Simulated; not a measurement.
Reactions of C4H4F2 (`C=CC=C(F)F`).

Isolated molecules relaxed with PBE0-D4/def2-TZVP; ΔE leaves out vibrations. CCSD(T)/CBS adds triple-zeta CCSD(T) − MP2 to the extrapolated MP2 energy (def2 sets, frozen cores). This one scheme is used for every species, atoms too. Double bonds are as drawn, so ΔE can hold a change between cis and trans. DFT in def2-TZVPP. No spin–orbit coupling; open shells (•) take unrestricted orbitals. Spin–orbit coupling would lower the free atoms: a little for C, F. Each species was taken in one conformer, which may not be the lowest.

```
                                                       reaction  CCSD(T)/CBS(def2) (eV)
`C=CC=C(F)F` + `N[SiH2][AlH2]` → `C=CN[SiH2][AlH2]` + `C=C(F)F`                   -0.30
                        `C=CC=C(F)F` + H₂O → `OC=C(F)F` + `C=C`                    1.00
                                     `C=CC=C(F)F` → `CC#CC(F)F`                       ?
                                  `C=CC=C(F)F` → `C=C(F)/C=C/F`                    0.07
                    `C=CC=C(F)F` + `CCN` → `C=CNCC` + `C=C(F)F`                    0.21
                              `C=CC=C(F)F` → 4 C• + 2 F• + 4 H•                   44.67
                          `C=CC=C(F)F` + H₂ → `C=C/C=C\F` + H–F                       ?
                                  `C=CC=C(F)F` → `C=C/C(F)=C\F`                    0.28
                       `C=CC=C(F)F` + HCl → `FC(F)=CCl` + `C=C`                       ?
```

(1) Fill in the missing values. (Estimate.)

Largest T1 diagnostic: 0.016, for `C=CN[SiH2][AlH2]`.

Answers

(1) Computed: `C=CC=C(F)F` → `CC#CC(F)F`: +0.49 eV; `C=CC=C(F)F` + H₂ → `C=C/C=C\F` + H–F: -0.91 eV; `C=CC=C(F)F` + HCl → `FC(F)=CCl` + `C=C`: +0.76 eV.

Wall-clock times of runs on species here (2 to 14 atoms): PBE0-D4/def2-TZVPP single point (17 runs), 0.05 to 2.8 s each on 2 to 4 threads, plus one NVIDIA H100 GPU for one of the runs; PBE0-D4/def2-TZVP vibrational analysis (14 runs), 0.15 s to 2.6 min each on 2 to 4 threads. They ran on various AMD EPYC, Arm Neoverse and Intel Xeon processors (where recorded). Some hosts and some GPUs were shared, and the program was a development build.
